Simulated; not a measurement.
All-electron atom: Po II in [Xe] 4f14 5d10 6p(up 2, down 2) 6s(up 0.5, down 0.5) (fractional occupations, a model configuration). Calculated with a radial shooting solver on a logarithmic mesh with Libxc functionals: scalar-relativistic Kohn-Sham, LDA (Slater exchange, Perdew-Wang correlation), spin-polarised, spherical densities, finite nucleus; Fermi nuclear charge, rms radius 5.5628 fm.

Normalised radial functions P(r) = r R(r), r in bohr:

r              5p       6s       6p
0.002004   0.0103   0.0633   0.0034
0.002333   0.0132   0.0689   0.0043
0.002716   0.0169   0.0746   0.0056
0.003162   0.0216   0.0801   0.0071
0.003681   0.0274   0.0852   0.0090
0.004285   0.0349   0.0896   0.0115
0.004989   0.0442   0.0930   0.0145
0.005808   0.0557   0.0947   0.0183
0.006761   0.0699   0.0944   0.0230
0.007871   0.0873   0.0913   0.0287
0.009163   0.1081   0.0848   0.0355
0.01067    0.1328   0.0742   0.0436
0.01242    0.1613   0.0588   0.0530
0.01446    0.1933   0.0383   0.0635
0.01683    0.2280   0.0127   0.0749
0.01959    0.2635  -0.0174   0.0866
0.02263    0.2953  -0.0487   0.0970
0.02634    0.3230  -0.0824   0.1061
0.03067    0.3393  -0.1130   0.1113
0.0357     0.3372  -0.1357   0.1106
0.04156    0.3095  -0.1451   0.1014
0.04838    0.2496  -0.1356   0.0816
0.05633    0.1538  -0.1035   0.0500
0.06557    0.0240  -0.0485   0.0072
0.07634   -0.1294   0.0245  -0.0432
0.08887   -0.2855   0.1036  -0.0944
0.1035    -0.4130   0.1707  -0.1359
0.1204    -0.4752   0.2046  -0.1556
0.1402    -0.4387   0.1869  -0.1424
0.1632    -0.2871   0.1103  -0.0911
0.19      -0.0343  -0.0138  -0.0068
0.2212     0.2687  -0.1529   0.0929
0.2555     0.5274  -0.2558   0.1760
0.2974     0.6822  -0.2890   0.2217
0.3463     0.6460  -0.2183   0.2010
0.4031     0.3995  -0.0526   0.1091
0.4693    -0.0117   0.1604  -0.0349
0.5463    -0.4879   0.3477  -0.1909
0.636     -0.9089   0.4368  -0.3093
0.7404    -1.1747   0.3830  -0.3478
0.8619    -1.2395   0.1881  -0.2851
1.003     -1.1217  -0.1005  -0.1287
1.168     -0.8874  -0.4084   0.0888
1.36      -0.6179  -0.6614   0.3213
1.583     -0.3785  -0.8084   0.5232
1.843     -0.2026  -0.8333   0.6602
2.146     -0.0939  -0.7524   0.7158
2.498     -0.0370  -0.6037   0.6911
2.885     -0.0130  -0.4406   0.6083
3.358     -0.0035  -0.2813   0.4826
3.91      -0.0008  -0.1578   0.3452
4.551     -0.0001  -0.0766   0.2208
5.299     0.0000  -0.0316   0.1246
6.168     0.0000  -0.0109   0.0612
7.181     0.0000  -0.0030   0.0257
8.36      0.0000  -0.0007   0.0090

5p: eigenvalue -116.63 eV, 3 radial nodes at r = 0.0672, 0.193, 0.467 bohr, <r> = 0.920 bohr, 90 % of the charge inside 1.32 bohr. 6s: eigenvalue -26.328 eV, 5 radial nodes at r = 0.0180, 0.0727, 0.187, 0.419, 0.955 bohr, <r> = 1.99 bohr, 90 % of the charge inside 2.88 bohr. 6p: eigenvalue -13.946 eV, 4 radial nodes at r = 0.0671, 0.192, 0.454, 1.10 bohr, <r> = 2.57 bohr, 90 % of the charge inside 3.77 bohr.

Cost: the run behind this took 0.38 s on one thread (processor not recorded).
